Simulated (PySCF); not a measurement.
# NMR problem set

Gas phase, one averaged value for each set of equivalent atoms, a single conformation, non-relativistic Hamiltonian. Coordinates at the GFN2-xTB level; GIAO PBE0/pcSseg-1 shieldings; PySCF.

Referencing at the same level of theory: $^{1}$H, $^{13}$C against TMS. Where no couplings were computed, multiplicities follow the n + 1 count of equivalent neighbours, and m marks all less simple cases (inequivalent or close neighbours, rings, F or P nearby). Shifts are as computed. Against solution values, carbons near 30 ppm lie about +3 ppm off and those near 130 ppm about +5 ppm. Of 1309 compounds with measured shifts, 239 miss one by over three times the rms of a fit or turn the order of signals round; such compounds aren't used in these exercises.

(1) C$_{5}$H$_{6}$N$_{2}$Si. $^{1}$H NMR (600 MHz, computed): δ 7.37 (m, 1H), 6.76 (m, 1H), 6.57 (m, 1H), 5.16 (s, 3H). $^{13}$C{$^{1}$H} NMR (computed): δ 134.9 (CH), 133.3 (CH), 119.7 (C), 118.0 (CH), 112.5 (C). Identify the compound.

(2) C$_{4}$H$_{8}$O$_{3}$Si. $^{1}$H NMR (600 MHz, computed): δ 5.02 (s, 2H), 4.95 (s, 3H), 2.47 (s, 3H). $^{13}$C{$^{1}$H} NMR (computed): δ 204.3, 199.8, 72.1, 27.9. Identify the compound.

Answers

(1) `N#Cc1cccn1[SiH3]`. The formula gives 5 degrees of unsaturation (1 ring in the answer). 5 carbon signals for 5 carbons: no two carbons are equivalent. Carbon types of the structure: 2 × C, 3 × CH, leaving 3 H on heteroatoms. δC 134.9: aromatic CH next to a ring nitrogen. δC 133.3, 118.0: aromatic CH. δC 119.7: nitrile carbon; this is the usual window of a C≡N carbon, which has no attached hydrogen. δC 112.5: substituted aromatic carbon next to a ring nitrogen.

The data come from this structure; uniqueness wasn't tested.

(2) SMILES CC(=O)C(=O)CO[SiH3]. The formula gives 2 degrees of unsaturation (no ring in the answer). 4 carbon signals for 4 carbons: no two carbons are equivalent. Carbon types of the structure: 2 × C, 1 × CH2, 1 × CH3, leaving 3 H on heteroatoms. δC 204.3, 199.8: ketone carbonyl carbon; low-lying n→π* states of the double bond to the heteroatom give a large paramagnetic term (-271 ppm). δC 72.1: sp3 CH2 bonded to O, α to a carbonyl; the inductive effect lowers its shielding. δC 27.9: methyl carbon α to a carbonyl; α to the electron-withdrawing carbonyl group. δH 5.02: hydrogen on an sp3 CH2 bonded to O, α to a carbonyl; its carbon carries O, an electronegative neighbour.

The data come from this structure; uniqueness wasn't tested.

Timing: of two timed runs behind this (PBE0/pcSseg-1 NMR shielding; inputs of 14 to 16 atoms), the shorter needed 44 s of wall time and the longer 57 s, on one thread of Arm Neoverse N1. The hosts were shared with other jobs, which can slow a run.
